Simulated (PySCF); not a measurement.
Fill in the blanks.

Compound: Ga(OCMe2)H3, C3H9GaO.
SMILES: `[H][Ga]([H])([H])<-[O]=C(C)C`

```tsv
property	level	value
rotational constants A, B, C	PBE0-D3(BJ)/def2-SVP	?
dipole moment	PBE0/def2-SVPD	5.98 D
HOMO energy	PBE0/def2-SVPD	-7.42 eV
LUMO energy	PBE0/def2-SVPD	-1.77 eV
lowest singlet excitation	TDDFT PBE0/def2-SVPD	4.48 eV (277 nm, f = 0.001)
lowest triplet excitation (Tamm–Dancoff)	TDA PBE0/def2-SVPD	4.17 eV
static isotropic polarisability	PBE0/def2-SVPD	76.9 au
electronic spatial extent ⟨r²⟩ about the centre of nuclear charge	PBE0/def2-SVPD	?
13C chemical shifts (computed TMS as zero) by class	GIAO B3LYP/pcSseg-1 (pcSseg-2 on Ga)	?
1H chemical shifts (computed TMS as zero) by class	GIAO B3LYP/pcSseg-1 (pcSseg-2 on Ga)	?
isotropic shieldings of nuclei other than C and H, by class	GIAO B3LYP/pcSseg-1 (pcSseg-2 on Ga)	-234 (1 O), 1461 (1 Ga) ppm
largest of the computed one-bond spin–spin couplings (means over like bonds)	PBE/pcJ-1 (pcSseg-1 on Ga), spin–dipole term left out	13C–1H +124.6 (×6), 13C–13C +36.8 (×2), 17O–13C +35.6 Hz
```

Electronic properties: PySCF, gas phase, density fitting. Isolated species at its PBE0-D3(BJ)/def2-SVP geometry (one conformer only). The calculation is non-relativistic and has no spin–orbit coupling, an omission that weighs most on gallium. Atoms bound to Ga lack the heavy atom's spin–orbit term in their shielding, so their NMR values are less reliable. NMR classes are plain means over equivalent atoms (diastereotopic ones count apart unless rotation or inversion swaps them), as if these changed places fast; in this geometry the members of some classes differ.

Q: The 1H chemical shifts (computed TMS as zero) by class?

A: 4.77 (3 H), 2.47 (6 H) ppm.

Q: Give the electronic spatial extent ⟨r²⟩ about the centre of nuclear charge.

A: 949 bohr².

Q: The 13C chemical shifts (computed TMS as zero) by class?

A: 230.0 (1 C), 31.4 (2 C) ppm.

Q: Give the rotational constants A, B, C.

A: 7.951, 1.390, 1.222 GHz.

With B = h/(8π²I), that is 505.379 GHz u Å² over I, the principal moments of inertia are 63.6, 363.6 and 413.6 u Å² (most abundant isotopes); the inertial defect Ic − Ia − Ib is -13.6 u Å² (zero for a rigid planar frame, negative otherwise). The dipole equals about 19.9 × 10⁻³⁰ C·m (1 D = 3.33564 × 10⁻³⁰ C·m). The 15 singlets span 4.48 to 8.24 eV, and their oscillator strengths add up to 0.49. The principal polarisabilities are 65.7, 74.0 and 90.8 au; their mean is the isotropic value.

Wall time of the runs with 14 atoms in the input: B3LYP/pcSseg-1 Ga:pcSseg-2 NMR shielding, 63 s; PBE/pcJ-1 Ga:pcSseg-1 indirect spin-spin coupling, 1.7 min; TDDFT PBE0/def2-SVPD, 2.1 min; PBE0-D3(BJ)/def2-SVP geometry optimisation, 3.4 min. They ran on one thread of Intel Xeon at 2.5 GHz. Each time covers all that its run computed. The hosts were shared with other jobs.
